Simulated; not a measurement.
Species: No. Configuration: [Rn] 5f13 6d1 7s2 (not the ground configuration). Method: Dirac Kohn-Sham, BLYP, spin-unpolarised, spherical densities, finite nucleus; open shells fill j = l - 1/2 first; Fermi nuclear charge, rms radius 5.9 fm (estimated from 0.836 A^(1/3) + 0.57 fm); computed with a radial shooting solver on a logarithmic mesh with Libxc functionals.

Unscreened Slater integrals over Kohn-Sham orbitals (eV). Large and small components are both included. Empty in this configuration: 6d5/2.

integral           value
F0(6d3/2,6d3/2)   8.0910
F2(6d3/2,6d3/2)   3.9052
F0(6d3/2,7s1/2)   7.3419
G2(6d3/2,7s1/2)   3.0417
F0(6d3/2,5f7/2)   10.817
F2(6d3/2,5f7/2)   2.8306
G3(6d3/2,5f7/2)   1.0946
G5(6d3/2,5f7/2)  0.81341
F0(6d3/2,5f5/2)   10.856
F2(6d3/2,5f5/2)   2.7364
G1(6d3/2,5f5/2)   1.3479
G3(6d3/2,5f5/2)  0.99869
F0(6d3/2,6d5/2)   7.5187
F2(6d3/2,6d5/2)   3.5634
G2(6d3/2,6d5/2)   3.5452
G4(6d3/2,6d5/2)   2.2447
F0(7s1/2,7s1/2)   6.9319
F0(7s1/2,5f7/2)   8.8999
G3(7s1/2,5f7/2)  0.41585
F0(7s1/2,5f5/2)   8.9217
G3(7s1/2,5f5/2)  0.38341
F0(7s1/2,6d5/2)   6.9277
G2(7s1/2,6d5/2)   3.0492
F0(5f7/2,5f7/2)   23.887
F2(5f7/2,5f7/2)   11.742
F4(5f7/2,5f7/2)   7.6494
F6(5f7/2,5f7/2)   5.6135
F0(5f7/2,5f5/2)   24.294
F2(5f7/2,5f5/2)   11.961
F4(5f7/2,5f5/2)   7.7996
G2(5f7/2,5f5/2)   11.938
G4(5f7/2,5f5/2)   7.7875
G6(5f7/2,5f5/2)   5.7185
F0(5f7/2,6d5/2)   9.6352
F2(5f7/2,6d5/2)   2.2346
F4(5f7/2,6d5/2)   1.0523
G1(5f7/2,6d5/2)   1.0807
G3(5f7/2,6d5/2)  0.79289
G5(5f7/2,6d5/2)  0.59154
F0(5f5/2,5f5/2)   24.720
F2(5f5/2,5f5/2)   12.202
F4(5f5/2,5f5/2)   7.9681
F0(5f5/2,6d5/2)   9.6640
F2(5f5/2,6d5/2)   2.1525
F4(5f5/2,6d5/2)  0.99323
G1(5f5/2,6d5/2)  0.95188
G3(5f5/2,6d5/2)  0.71760
G5(5f5/2,6d5/2)  0.54040
F0(6d5/2,6d5/2)   7.0372
F2(6d5/2,6d5/2)   3.3208
F4(6d5/2,6d5/2)   2.0920

The run behind this took 0.23 s of wall time on one thread (processor not recorded).
